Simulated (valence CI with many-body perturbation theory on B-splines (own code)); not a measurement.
Results of a calculation; reference values are marked as such.
# Energy levels of Fl¹⁰¹⁺

Method: valence CI with perturbative core correlation (CI+MBPT): three valence electrons over a frozen Dirac-Fock core [Ne], a basis of 11 s, 11 p, 9 d, 7 f, 5 g, 2 h, 1 i functions for each j, with the one-electron correlation potential Σ1, the two-electron term Σ2, the three-electron term Σ3, Breit, model QED; selected CI, second order for the rest (own B-spline code, finite nucleus).

The last digits are not significant, and no measured levels were compared; by estimate large intervals hold to a few tenths of a per cent, small ones and those within an open d or f shell to about a per cent. The start configuration was taken from a lighter ion of the sequence.

Levels 46 to 75 of 75, with energies above the lowest level, (3s^2 3p1/2) J=1/2. "Leading %" is the weight of the configuration and term that name the level; weights of strongly mixed levels are sums over their largest components and can fall short. In the jj column 3d3/2^4 stands for four electrons in 3d with j = 3/2.

```csv
No.,Configuration,Term,J,E (eV),Leading %,Leading jj,g,Second component
46,3s 3p 3d,4D°,7/2,7992.1,52,3s 3p3/2 3d5/2 (100 %),1.265,37 % 3s 3p 3d 2F°
47,3s 3p 3d,2D°,3/2,8002.9,45,3s 3p3/2 3d5/2 (99 %),1.110,33 % 3s 3p 3d 2P°
48,3s 3p 3d,2F°,7/2,8028.8,70,3s 3p3/2 3d5/2 (100 %),1.169,16 % 3s 3p 3d 4D°
49,3s 3p 3d,2P°,1/2,8041.2,82,3s 3p3/2 3d5/2 (99 %),0.752,9 % 3s 3p 3d 4D°
50,3p 3d2,4G°,5/2,8052.1,49,3p1/2 3d3/2^2 (99 %),0.729,38 % 3p 3d2 2F°
51,3s 3p 3d,2P°,3/2,8060.2,71,3s 3p3/2 3d5/2 (100 %),1.275,11 % 3s 3p 3d 4P°
52,3s 3p 3d,2D°,5/2,8063.4,60,3s 3p3/2 3d5/2 (98 %),1.099,22 % 3s 3p 3d 2F°
53,3p 3d2,2P°,1/2,8135.8,51,3p1/2 3d3/2^2 (100 %),0.609,35 % 3p 3d2 4D°
54,3p 3d2,2D°,3/2,8140.3,43,3p1/2 3d3/2^2 (100 %),0.784,31 % 3p 3d2 4F°
55,3p2 3d,4D,7/2,8302.3,48,3p1/2 3p3/2 3d5/2 (94 %),1.275,27 % 3p2 3d 4F
56,3p2 3d,2G,9/2,8307.7,55,3p1/2 3p3/2 3d5/2 (83 %),1.144,28 % 3p2 3d 4F
57,3p2 3d,2P,3/2,8321.6,50,3p1/2 3p3/2 3d5/2 (91 %),1.294,19 % 3p2 3d 4P
58,3p2 3d,2D,5/2,8324.7,47,3p1/2 3p3/2 3d5/2 (83 %),1.094,15 % 3p2 3d 2F
59,3p2 3d,2F,7/2,8339.0,34,3p1/2 3p3/2 3d5/2 (58 %),1.146,30 % 3s 3d2 4F
60,3p2 3d,4P,5/2,8349.6,45,3p1/2 3p3/2 3d5/2 (92 %),1.256,28 % 3p2 3d 2F
61,3p2 3d,2P,1/2,8364.3,39,3p1/2 3p3/2 3d5/2 (75 %),1.235,31 % 3p2 3d 2S
62,3s 3d2,4F,5/2,8370.7,58,3s 3d3/2 3d5/2 (96 %),1.110,18 % 3s 3d2 4P
63,3p2 3d,2D,3/2,8374.3,51,3p1/2 3p3/2 3d5/2 (86 %),0.936,16 % 3p2 3d 4D
64,3s 3d2,4F,7/2,8382.2,44,3s 3d3/2 3d5/2 (70 %),1.085,26 % 3s 3d2 2G
65,3s 3d2,4P,3/2,8383.4,81,3s 3d3/2 3d5/2 (100 %),1.492,9 % 3s 3d2 2D
66,3s 3d2,2G,9/2,8406.1,63,3s 3d3/2 3d5/2 (83 %),1.132,20 % 3s 3d2 4F
67,3s 3d2,2G,7/2,8419.6,54,3s 3d3/2 3d5/2 (81 %),0.984,23 % 3s 3d2 2F
68,3s 3d2,2F,5/2,8419.7,42,3s 3d3/2 3d5/2 (78 %),1.111,25 % 3s 3d2 4P
69,3s 3d2,2P,3/2,8435.2,40,3s 3d3/2 3d5/2 (77 %),1.082,17 % 3s 3d2 2D
70,3s 3d2,2P,1/2,8449.4,49,3s 3d3/2 3d5/2 (75 %),1.262,25 % 3s 3d2 4P
71,3p 3d2,4G°,7/2,8667.3,52,3p1/2 3d3/2 3d5/2 (100 %),0.983,17 % 3p 3d2 2G°
72,3p 3d2,2D°,5/2,8672.6,24,3p1/2 3d3/2 3d5/2 (100 %),1.028,23 % 3p 3d2 4F°
73,3p 3d2,4D°,3/2,8684.4,41,3p1/2 3d3/2 3d5/2 (100 %),1.120,18 % 3p 3d2 2D°
74,3p 3d2,2H°,9/2,8690.2,57,3p1/2 3d3/2 3d5/2 (100 %),0.975,31 % 3p 3d2 2G°
75,3p 3d2,4P°,1/2,8691.3,50,3p1/2 3d3/2 3d5/2 (100 %),1.755,28 % 3p 3d2 4D°
```

Time and hardware: the run behind this took 1.7 min of wall time on one thread of Arm Neoverse V1. The host was shared with other jobs.
